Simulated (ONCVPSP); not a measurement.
Before and after: ONCV potential for plutonium (Pu)

- Element: Pu (Z = 94)
- Generator: ONCVPSP 4.0.1
- Type: optimised norm-conserving Vanderbilt (ONCV)
- Functional: PBE
- Relativity: scalar-relativistic
- Frozen core: [Xe] 4f14 5d10
- Valence charge: 16
- Reference configuration: 5f5 6s2 6p6 6d1 7s2
- Partial waves: 6s+7s: rc 2.50 bohr, ncon 5, nbas 8, qcut 4.8 1/bohr, 2 projectors; 6p: rc 2.95 bohr, ncon 5, nbas 9, qcut 5 1/bohr, 1 projector; 6d: rc 3.95 bohr, ncon 5, nbas 10, qcut 3.1 1/bohr, 2 projectors, debl 2.8 Ha; 5f: rc 1.85 bohr, ncon 4, nbas 9, qcut 10.4 1/bohr, 2 projectors, debl 2.8 Ha
- Local potential: polynomial inside 1.35 bohr (lpopt 2, dvloc0 -1 Ha)
- Core correction: polynomial model core, fcfact 0.6

All-electron outer shells of the reference configuration (PBE, scalar-relativistic, ld1.x):

| shell | level (eV) | outermost node (bohr) | outermost maximum (bohr) |
| --- | --- | --- | --- |
| 5d | -110.20 | 0.41 | 0.76 |
| 6s | -52.01 | 0.75 | 1.29 |
| 6p | -24.68 | 0.85 | 1.54 |
| 5f | -5.15 | 0.42 | 0.98 |
| 7s | -4.38 | 1.67 | 3.34 |
| 6d | -2.19 | 1.02 | 2.33 |

Change: d: qcut 4.4.

Cutoffs: the cutoffs (Ha) at which the residual kinetic energy of the hardest occupied pseudo-wave falls to 1 and 0.1 mHa per electron; they do not see the model core or the augmentation charge, which bear on the density cutoff. Errors are all-electron minus pseudo energies relative to the spin-unpolarised reference configuration.

Predict the effect on cutoff, ghosts and configuration errors.

The potential gets neither clearly harder nor softer (39 Ha and 44 Ha → 39 Ha and 44 Ha); the f channel sets the loose cutoff, while the largest relative change is in d, which becomes harder; of the 4 tests that both files solve, the error grows in 1 and shrinks in 2 by more than 15 % and 0.3 meV (median size 23.0 → 17.6 meV); the range in which the d phases agree widens (upper end 0.4 → 4.5); neither file shows a bound ghost.

```csv
quantity,base,changed
"cutoff, loose",39 Ha,39 Ha
"cutoff, tight",44 Ha,44 Ha
loose cutoff by channel,"s 9.4 Ha, p 5.2 Ha, d 4.0 Ha, f 39 Ha","s 9.4 Ha, p 5.2 Ha, d 5.1 Ha, f 39 Ha"
bound ghosts,none,none
GHOST(+) flags under 300 eV,"d at 57.5 eV, s at 60.6 eV",s at 60.6 eV
"error for 5f6 6s2 6p6 6d0 7s2, meV [ΔE -1.83 eV]",-30,+12
"error for 5f6 6s2 6p6 6d0 7s1, meV [ΔE 4.50 eV]",-21,+19
"error for 5f6 6s2 6p6 6d0 7s0, meV [ΔE 16.22 eV]",-11,+24
"error for 5f6 6s2 6p6 6d0 7s1.5, meV [ΔE 0.70 eV]",-25,+16
s: phases at 2.54 bohr within 0.05 rad from the reference energy up to (Ha; the scan ends near 5),2.1,2.1
p: phases at 2.99 bohr within 0.05 rad from the reference energy up to (Ha; the scan ends near 5),-0.2,-0.2
d: phases at 4.00 bohr within 0.05 rad from the reference energy up to (Ha; the scan ends near 5),0.4,4.5
f: phases at 1.87 bohr within 0.05 rad from the reference energy up to (Ha; the scan ends near 5),to the end of the scan,to the end of the scan
"rms error of d²Exc/dni dnj with the model core, mHa",1.27,1.27
```

The phases are scanned on a grid, which can step over a narrow ghost, so a range of agreement may be shorter than given.

Of two timed runs behind this, the shorter took 7 s of wall time and the longer 7.6 s, on one thread (processor not recorded).
